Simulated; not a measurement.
Values are calculated unless marked as measured or tabulated.
No XLII, configuration [Kr] 4d10 4f14 5s1 (the NIST ground configuration).

Code: a radial shooting solver on a logarithmic mesh with Libxc functionals. Model: non-relativistic Kohn-Sham, LB94 model potential, spin-polarised, spherical densities, point nucleus; open shells are filled with parallel spins first (spin-orbit coupling, left out, can overturn this in heavy ions); relativity is left out, which matters for an element this heavy.

Energy parts (eV):
| part | energy |
|---|---|
| kinetic | 869590.55 |
| electron-nucleus | -1968982.12 |
| Hartree | 242958.64 |
(The LB94 potential has no energy functional, so no total or exchange-correlation energy is given.)

Orbitals (lengths in bohr, moments of r in powers of bohr):
orbital  occ.  eigenvalue (eV)      <r>
1s up       1        -126205.5  0.01480
1s down     1        -126204.8  0.01480
2s up       1        -23565.40  0.06168
2s down     1        -23565.06  0.06168
2p up       3        -22936.24  0.05193
2p down     3        -22935.98  0.05193
3s up       1        -7188.306   0.1519
3s down     1        -7188.010   0.1519
3p up       3        -6871.842   0.1436
3p down     3        -6871.578   0.1436
3d up       5        -6280.037   0.1238
3d down     5        -6279.800   0.1238
4s up       1        -2894.291   0.3149
4s down     1        -2894.515   0.3151
4p up       3        -2741.496   0.3119
4p down     3        -2741.749   0.3121
4d up       5        -2455.880   0.3028
4d down     5        -2456.143   0.3031
4f up       7        -2059.117   0.2798
4f down     7        -2059.285   0.2801
5s up       1        -1555.541   0.5638
5s down     0        -1559.424   0.5636

The highest occupied level is 5s up at -1555.5 eV. The configuration is held as typed, so some empty levels lie below it. The electron density at the nucleus is 7.685e+05 e/bohr^3. The density falls to 0.001 e/bohr^3 at r = 1.15 bohr.

Time and hardware: the calculation behind this took 0.18 s on one thread (processor not recorded).
